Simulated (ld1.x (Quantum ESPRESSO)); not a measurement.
## praseodymium TM semilocal: all-electron and pseudo phase curves

praseodymium, norm-conserving Troullier–Martins (semilocal form), made with ld1.x (Quantum ESPRESSO) 7.5 (PBE, scalar-relativistic). Core [Kr] 4d10, reference 4f3 5s2 5p6 5d0 6s1 6p0 (charge +1). Waves: 5s (bound): rc 1.50 bohr; 5d (bound, empty): rc 2.75 bohr; 4f (bound): rc 1.25 bohr; 5p (bound): rc 2.90 bohr. Local part: the p channel. Core correction: none.

Occupied shells without a wave of their own: 6s. They enter only through the test configuration that unscreens the potential.

The phase is arctan(r·u′/u) with u = r·R(r), unwrapped; energies in Ry, scanned from -5 to 5 Ry. A pole is an energy at which the radial function vanishes at the test radius. The pseudo phase is shifted by a multiple of π to meet the all-electron one at the reference energy, and phase errors are pseudo minus all-electron; the curves can meet again beyond the range given. Levels narrower than the energy grid can be missing from the lists of poles.

| channel | radius (bohr) | reference energy (Ry) | poles, all-electron | poles, pseudo | unbroken range about the reference energy with phases within 0.05 rad | phase error 1 Ry above the reference energy (rad) |
| --- | --- | --- | --- | --- | --- | --- |
| s | 3.13 | -3.30 | -3.24, 2.00 | -3.24, 1.89 | below -0.4 | -0.000 |
| p | 3.13 | -2.01 | -1.84, 3.16 | -1.84, 2.39 | below -0.4 | -0.013 |
| d | 3.13 | -0.54 | 0.18 | 0.18, 4.92 | below 1.8 | -0.002 |
| f | 3.13 | -0.52 | -0.46, 2.69 | -0.46, 2.77 | below 4.2 | +0.007 |

Phases in the d channel:

```
E (Ry)  all-electron  pseudo
 -5.00         1.418   1.418
 -4.74         1.413   1.413
 -4.48         1.407   1.407
 -4.22         1.401   1.401
 -3.96         1.395   1.395
 -3.70         1.387   1.387
 -3.44         1.378   1.378
 -3.18         1.368   1.368
 -2.92         1.356   1.356
 -2.66         1.342   1.342
 -2.40         1.324   1.323
 -2.14         1.300   1.300
 -1.88         1.269   1.269
 -1.62         1.223   1.222
 -1.36         1.148   1.147
 -1.10         1.001   1.000
 -0.84         0.598   0.597
 -0.58        -0.559  -0.559
 -0.32        -1.250  -1.250
 -0.06        -1.470  -1.471
  0.20        -1.577  -1.578
  0.46        -1.647  -1.649
  0.72        -1.704  -1.707
  0.98        -1.760  -1.766
  1.24        -1.826  -1.836
  1.50        -1.915  -1.933
  1.76        -2.057  -2.097
  2.02        -2.333  -2.440
  2.28        -2.943  -3.186
  2.54        -3.745  -3.926
  2.80        -4.171  -4.262
  3.06        -4.367  -4.420
  3.32        -4.473  -4.509
  3.58        -4.539  -4.567
  3.84        -4.585  -4.609
  4.10        -4.620  -4.641
  4.36        -4.647  -4.667
  4.62        -4.670  -4.689
  4.88        -4.690  -4.709
```

The run behind this took 4.9 s of wall time on one thread (processor not recorded).
